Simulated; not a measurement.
`CN(C)B[SiH3]` + `C=[C]([AlH2])S` → `C=[C]([AlH2])SC` + `CNB[SiH3]`  (substitution at a C–N bond)

Computed with an electronic-structure code on PBE0-D4/def2-TZVP structures; ΔE is electronic, products minus reactants. CBS: MP2 limit from def2 TZ/QZ plus the TZ coupled-cluster correction, frozen cores. DFT in def2-TZVPP. B3LYP here is the variant with VWN-RPA as its local correlation; programs differ in this. Each species was taken in one conformer, which may not be the lowest.

`CN(C)B[SiH3]`:

```xyz
15

C    -0.006    1.095   -1.756
N     0.040    0.240   -0.586
C     0.540   -1.081   -0.895
B    -0.359    0.674    0.668
Si   -0.350   -0.401    2.373
H    -0.654    0.662   -2.526
H     0.994    1.208   -2.190
H    -0.387    2.076   -1.483
H     0.563   -1.699    0.000
H    -0.095   -1.568   -1.644
H     1.553   -1.022   -1.309
H    -0.750    1.808    0.743
H     0.138   -1.809    2.270
H     0.502    0.277    3.394
H    -1.729   -0.461    2.940
```

`C=[C]([AlH2])S`:

Z-matrix (Å, degrees):
```
C
C 1 1.340
H 1 1.086 2 120.3
H 1 1.089 2 123.6 3 180.0
Al 2 1.942 1 118.3 3 -0.1
S 2 1.757 1 120.0 3 180.0
H 5 1.584 2 118.0 1 0.2
H 5 1.587 2 118.7 1 -179.8
H 6 1.342 2 97.6 1 180.0
```

`C=[C]([AlH2])SC`:

Cartesian coordinates in Å:
```
C -0.507 1.687 1.251
C -0.200 0.678 0.415
Al 0.214 -0.971 1.364
S -0.218 0.975 -1.305
C 0.242 -0.612 -2.008
H -0.767 2.688 0.910
H -0.506 1.534 2.326
H 0.611 -2.331 0.650
H 0.126 -0.865 2.942
H 0.245 -0.470 -3.089
H -0.480 -1.391 -1.760
H 1.240 -0.921 -1.695
```

`CNB[SiH3]`:

```xyz
12

C     0.955   -1.002    1.624
N     0.297   -0.620    0.393
B    -0.104    0.652    0.023
Si   -1.008    0.962   -1.750
H     0.358   -1.728    2.184
H     1.091   -0.115    2.242
H     1.936   -1.445    1.430
H     0.134   -1.394   -0.233
H     0.108    1.546    0.797
H    -2.372    1.541   -1.581
H    -0.237    1.912   -2.603
H    -1.158   -0.308   -2.525
```

```json
{"level": "r2SCAN-D4", "ΔE (kJ/mol)": "-20.3", "difference from CCSD(T)/CBS": "-3.3"}
{"level": "PBE0-D4", "ΔE (kJ/mol)": "-19.5", "difference from CCSD(T)/CBS": "-2.5"}
{"level": "ωB97M-V", "ΔE (kJ/mol)": "-18.8", "difference from CCSD(T)/CBS": "-1.8"}
{"level": "B2PLYP", "ΔE (kJ/mol)": "-18.3", "difference from CCSD(T)/CBS": "-1.3"}
{"level": "r2SCAN", "ΔE (kJ/mol)": "-20.6", "difference from CCSD(T)/CBS": "-3.6"}
{"level": "B3LYP", "ΔE (kJ/mol)": "-19.2", "difference from CCSD(T)/CBS": "-2.2"}
{"level": "MP2/def2-TZVPP", "ΔE (kJ/mol)": "-17.0", "difference from CCSD(T)/CBS": "0.0"}
{"level": "CCSD(T)/def2-TZVPP", "ΔE (kJ/mol)": "-13.9", "difference from CCSD(T)/CBS": "3.1"}
{"level": "HF/CBS(def2)", "ΔE (kJ/mol)": "-18.3", "difference from CCSD(T)/CBS": "-1.3"}
{"level": "CCSD/CBS(def2)", "ΔE (kJ/mol)": "-16.8", "difference from CCSD(T)/CBS": "0.2"}
{"level": "CCSD(T)/CBS", "ΔE (kJ/mol)": "-17.0", "difference from CCSD(T)/CBS": "0"}
```

Largest T1 diagnostic among the species: 0.014.

CCSD(T)/CBS has its own doubt, a few kJ/mol and more with outer-core shells, so smaller differences from it don't rank the levels.

Wall times of runs on species here (9 to 15 atoms): PBE0-D4/def2-TZVPP single point (4 runs), 2.5 to 4.3 s each; r2SCAN-D4/def2-TZVPP single point (4 runs), 3.4 to 7 s each; B97M-V/def2-TZVPP single point (3 runs), 9.5 to 15 s each; PBE0-D4/def2-TZVP relaxation (4 runs), 23 to 60 s each; PBE0-D4/def2-TZVP vibrational analysis (3 runs), 2 to 3.5 min each; CCSD(T)/def2-TZVPP single point (4 runs), 57 s to 9.9 min each. They ran on 2 to 4 threads of various Arm Neoverse and Intel Xeon processors (where recorded). Some hosts were shared, so the times are rough. The program was a development build.
